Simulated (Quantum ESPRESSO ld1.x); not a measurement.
Np LXII, 32 electrons, occupied as [Ar] 3d10 4s2 4p2.

All-electron calculation, Dirac Kohn-Sham, LDA (Slater exchange, Perdew-Zunger correlation), spin-unpolarised, spherical densities, point nucleus; open shells are shared between the two j in proportion to 2j + 1. Program: ld1.x of Quantum ESPRESSO 7.5.

Energy parts (eV):
| part | energy |
|---|---|
| total | -699743 |
| kinetic | 881400 |
| electron-nucleus | -1686606 |
| Hartree | 114335 |
| exchange-correlation | -8871 |

Orbitals (lengths in bohr, moments of r in powers of bohr):
\begin{tabular}{lrrrr}
orbital & occ. & eigenvalue (eV) & <r^4> & small-component weight \\ \hline
1s1/2 & 2 & -122588 & 1.846e-07 & 1.31e-01 \\
2s1/2 & 2 & -25967.5 & 0.00002471 & 3.10e-02 \\
2p1/2 & 2 & -25195.4 & 0.00001408 & 3.11e-02 \\
2p3/2 & 4 & -21140.8 & 0.00002697 & 2.62e-02 \\
3s1/2 & 2 & -9138.63 & 0.0008183 & 1.10e-02 \\
3p1/2 & 2 & -8800.35 & 0.0006863 & 1.10e-02 \\
3p3/2 & 4 & -7823.72 & 0.001073 & 9.58e-03 \\
3d3/2 & 4 & -7311.20 & 0.0006577 & 9.41e-03 \\
3d5/2 & 6 & -7110.71 & 0.0007460 & 9.07e-03 \\
4s1/2 & 2 & -4484.84 & 0.01118 & 5.07e-03 \\
4p1/2 & 0.666667 & -4335.83 & 0.01069 & 4.99e-03 \\
4p3/2 & 1.33333 & -3994.81 & 0.01477 & 4.55e-03 \\
\end{tabular}

The highest occupied level is 4p3/2 at -3994.8 eV. For comparison, the ionisation energy in NIST's Atomic Spectra Database is 4353 eV (theoretical). In exact Kohn-Sham theory the highest level is minus the ionisation energy; the functional's error, spin-orbit coupling or QED terms that a run lacks, the filling of open shells and the uncertainty of a tabulated value can all part the two. Summed over all electrons, <r^2> = 0.8004 bohr^2, which gives a Langevin (diamagnetic) susceptibility term of -0.634 x 10^-6 cm^3/mol.

Beside tabulated values, note that spin-unpolarised runs miss the spin-polarisation part of the exchange energy of open shells.

Time and hardware: the run behind this took 0.95 s on one thread (processor not recorded).
